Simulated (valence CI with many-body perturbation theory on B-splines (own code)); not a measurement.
## Mt93+: E2, M1 decay

Calculated by valence CI with perturbative core correlation (CI+MBPT): six valence electrons over a frozen Dirac-Fock core [Ne], radial functions for each j: 9 s, 9 p, 8 d, 6 f, 3 g, 1 h, with the one-electron correlation potential Σ1, the two-electron term Σ2, the three-electron term Σ3, Breit, model QED; selected CI, second order for the rest, scaled by the run's own slope (own B-spline code, finite nucleus).

No measured spectrum was set against this ion. As an estimate, large intervals hold to a few tenths of a per cent, small ones and those within an open d or f shell to about a per cent. Among the levels kept, up to 1500 cm⁻¹ of a level comes from second order outside the variational space, and about a tenth of that is noise between levels of different J, which matters for small intervals.

Lines 1 to 28 of 28 in falling wavelength, among levels below 3389.0 eV, chosen from the decays that carry over 1 % of a level's rate. Wavelengths and rates use the calculated energies. Electric multipoles are in the length gauge with retardation, E1 and E2 with the static RPA response of the core. M1 uses the relativistic operator with retardation. Weak lines are less certain than strong ones. Lines between different terms over intervals too small for the method are left out, as are lines whose strength nearly cancels. The highest levels of a list are the least certain.

Levels are named by their leading jj configuration (3d3/2^4 stands for four electrons in 3d with j = 3/2), which in mixed levels can hold well under half, so a name can repeat and another be missing. Letters in brackets count levels of one name in rising energy.

```csv
λ vac (nm),Upper,Lower,Type,A (s⁻¹),Branch %
1476,(3s^2 3p1/2^2 3p3/2 3d3/2) J=0,(3s^2 3p1/2^2 3p3/2 3d3/2) J=1,M1,9.50e+00,93.0
76.29,(3s^2 3p1/2^2 3p3/2 3d3/2) J=0,(3s^2 3p1/2^2 3p3/2 3d3/2) J=2,E2,6.29e-01,6.2
37.44,(3s^2 3p1/2^2 3p3/2^2) J=0,(3s^2 3p1/2^2 3p3/2^2) J=2,E2,3.09e+01,100.0
2.658,(3s^2 3p1/2^2 3p3/2 3d5/2) J=4,(3s^2 3p1/2^2 3p3/2 3d3/2) J=3,M1,5.71e+08,99.7
0.5035,(3s^2 3p1/2 3p3/2^2 3d5/2) J=4,(3s^2 3p1/2^2 3p3/2 3d5/2) J=3,M1,3.91e+10,29.7
0.5035,(3s^2 3p1/2 3p3/2^2 3d5/2) J=4,(3s^2 3p1/2^2 3p3/2 3d5/2) J=3,E2,1.50e+09,1.1
0.5033,(3s^2 3p1/2 3p3/2^2 3d5/2) J=3,(3s^2 3p1/2^2 3p3/2 3d5/2) J=3,M1,1.57e+10,11.0
0.4978,(3s^2 3p1/2 3p3/2^2 3d5/2) J=3,(3s^2 3p1/2^2 3p3/2 3d5/2) J=2,M1,6.25e+10,43.6
0.4967,(3s^2 3p1/2 3p3/2^2 3d3/2) J=2 [a],(3s^2 3p1/2^2 3p3/2 3d3/2) J=1,M1,1.97e+10,3.9
0.4965,(3s^2 3p1/2 3p3/2^3) J=1,(3s^2 3p1/2^2 3p3/2^2) J=0,M1,4.19e+10,22.6
0.4965,(3s^2 3p1/2 3p3/2^2 3d3/2) J=2 [a],(3s^2 3p1/2^2 3p3/2 3d3/2) J=3,M1,1.68e+10,3.4
0.4962,(3s^2 3p1/2 3p3/2^2 3d3/2) J=0,(3s^2 3p1/2^2 3p3/2 3d3/2) J=1,M1,1.26e+11,71.2
0.4948,(3s^2 3p1/2 3p3/2^2 3d5/2) J=4,(3s^2 3p1/2^2 3p3/2 3d5/2) J=4,M1,8.51e+10,64.7
0.4948,(3s^2 3p1/2 3p3/2^2 3d5/2) J=4,(3s^2 3p1/2^2 3p3/2 3d5/2) J=4,E2,3.61e+09,2.7
0.4946,(3s^2 3p1/2 3p3/2^2 3d5/2) J=3,(3s^2 3p1/2^2 3p3/2 3d5/2) J=4,M1,2.95e+10,20.6
0.4946,(3s^2 3p1/2 3p3/2^2 3d5/2) J=3,(3s^2 3p1/2^2 3p3/2 3d5/2) J=4,E2,5.45e+09,3.8
0.4944,(3s^2 3p1/2 3p3/2^2 3d3/2) J=3 [a],(3s^2 3p1/2^2 3p3/2 3d3/2) J=3,M1,7.52e+10,4.4
0.4939,(3s^2 3p1/2 3p3/2^3) J=2,(3s^2 3p1/2^2 3p3/2^2) J=0,E2,4.96e+09,2.7
0.4936,(3s^2 3p1/2 3p3/2^2 3d3/2) J=2 [a],(3s^2 3p1/2^2 3p3/2 3d3/2) J=2,M1,6.55e+10,13.0
0.4931,(3s^2 3p1/2 3p3/2^2 3d3/2) J=0,(3s^2 3p1/2^2 3p3/2 3d3/2) J=2,E2,5.05e+09,2.8
0.4927,(3s^2 3p1/2 3p3/2^2 3d3/2) J=4,(3s^2 3p1/2^2 3p3/2 3d3/2) J=3,M1,2.11e+10,50.8
0.4927,(3s^2 3p1/2 3p3/2^2 3d3/2) J=4,(3s^2 3p1/2^2 3p3/2 3d3/2) J=3,E2,1.27e+10,30.6
0.4900,(3s^2 3p1/2 3p3/2^3) J=1,(3s^2 3p1/2^2 3p3/2^2) J=2,M1,1.08e+11,58.2
0.4900,(3s^2 3p1/2 3p3/2^3) J=1,(3s^2 3p1/2^2 3p3/2^2) J=2,E2,1.29e+10,6.9
0.4899,(3s^2 3p1/2 3p3/2^2 3d3/2) J=4,(3s^2 3p1/2^2 3p3/2 3d3/2) J=2,E2,5.51e+09,13.3
0.4875,(3s^2 3p1/2 3p3/2^3) J=2,(3s^2 3p1/2^2 3p3/2^2) J=2,M1,6.49e+10,35.2
0.4875,(3s^2 3p1/2 3p3/2^3) J=2,(3s^2 3p1/2^2 3p3/2^2) J=2,E2,1.82e+10,9.9
0.4875,(3s^2 3p1/2 3p3/2^2 3d3/2) J=2 [b],(3s^2 3p1/2^2 3p3/2 3d3/2) J=3,M1,6.35e+10,1.1
```

The run behind this took 6.8 min (wall time) on one thread of Intel Xeon at 2.3 GHz. The host was shared with other jobs, which can slow a run.
